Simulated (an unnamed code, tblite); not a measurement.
Removing and adding an electron: Cu(CO)(CN) (CuC2NO). Total charge 0; singlet. Geometry: PBE0-D4/def2-SVP. The unnamed code, gas phase; energy differences of separate SCF runs; the oxidised species was run as a doublet alone; the reduced species was run as a doublet alone.

| atom | x (Å) | y (Å) | z (Å) |
| --- | --- | --- | --- |
| Cu1 | 0.0054 | 0.0195 | 0.0139 |
| C2 | 0.5870 | 1.7659 | -0.0005 |
| O3 | 0.9436 | 2.8345 | -0.0235 |
| C4 | -0.5840 | -1.7577 | 0.0072 |
| N5 | -0.9520 | -2.8623 | 0.0028 |

The xTB rows come from tblite.

Estimate orbital energies and vertical ionisation energies and electron affinities at: GFN1-xTB; GFN2-xTB; PBE-D4/def2-TZVP; PBE-D4/def2-TZVPD; r2SCAN-D4/def2-TZVP; r2SCAN-D4/def2-TZVPD; PBE0-D4/def2-TZVP; PBE0-D4/def2-TZVPD.


```
               level  −HOMO (eV)  vertical IE (eV)  −LUMO (eV)  vertical EA (eV)  HOMO–LUMO gap (eV)  IE − EA (eV)                       remarks
            GFN1-xTB       11.64             14.63        9.80              6.36                1.84          8.27                             –
            GFN2-xTB       10.41             13.96        9.35              5.41                1.06          8.55                             –
    PBE-D4/def2-TZVP        7.17             10.43        4.00                 –                3.16             –                             –
   PBE-D4/def2-TZVPD        7.20                 –        4.06              1.04                3.14             –  HOMO above zero (-1 doublet)
 r2SCAN-D4/def2-TZVP        7.38             10.48        3.86                 –                3.52             –                             –
r2SCAN-D4/def2-TZVPD        7.40                 –        3.90              1.09                3.50             –  HOMO above zero (-1 doublet)
   PBE0-D4/def2-TZVP        8.55             10.66        3.06                 –                5.50             –                             –
  PBE0-D4/def2-TZVPD        8.59                 –        3.13              1.05                5.46             –  HOMO above zero (-1 doublet)
```

Relaxing the oxidised species (PBE0-D4/def2-SVP) changes its energy by -0.15 eV at PBE0-D4/def2-TZVP, so the adiabatic ionisation energy to this nearest minimum is 10.51 eV. At PBE-D4/def2-TZVP it is 10.40 eV.  Relaxing the reduced species (PBE0-D4/def2-SVPD) changes its energy by -0.12 eV at PBE0-D4/def2-TZVPD, so the adiabatic electron affinity to this nearest minimum is 1.17 eV. At PBE-D4/def2-TZVPD it is 1.22 eV. The highest occupied level of the relaxed charge -1 doublet lies above zero (up to 0.68 eV). By energy differences its removal costs 1.17 eV (each at its own geometry, to the charge 0 singlet, at PBE0-D4/def2-TZVPD); the vertical value is larger still, so the positive level points to self-interaction error.     A HOMO above zero means that the electron is unbound at that level or that self-interaction error raises the level; the energy of removing that electron tells which. Raw xTB energy differences between charge states are shifted by several eV; the methods need an empirical correction for them.

Wall times with 5 atoms in the input: PBE-D4/def2-TZVP single point in the unnamed code (2 runs), 1.1 to 2.3 s each on 4 threads; r2SCAN-D4/def2-TZVP single point in the unnamed code (2 runs), 1.9 to 11 s each on 4 threads; PBE0-D4/def2-TZVP single point in the unnamed code (3 runs), 2.2 to 8 s each on 4 threads; PBE-D4/def2-TZVPD single point in the unnamed code (2 runs), 1.4 to 14 s each on 4 threads; r2SCAN-D4/def2-TZVPD single point in the unnamed code (2 runs), 2.4 to 43 s each on 4 threads; PBE0-D4/def2-TZVPD single point in the unnamed code (3 runs), 2.4 to 38 s each on 4 threads. They ran on AMD EPYC 7B13. Each time covers all that its run computed. The hosts were shared with other jobs. The unnamed code was a development build.
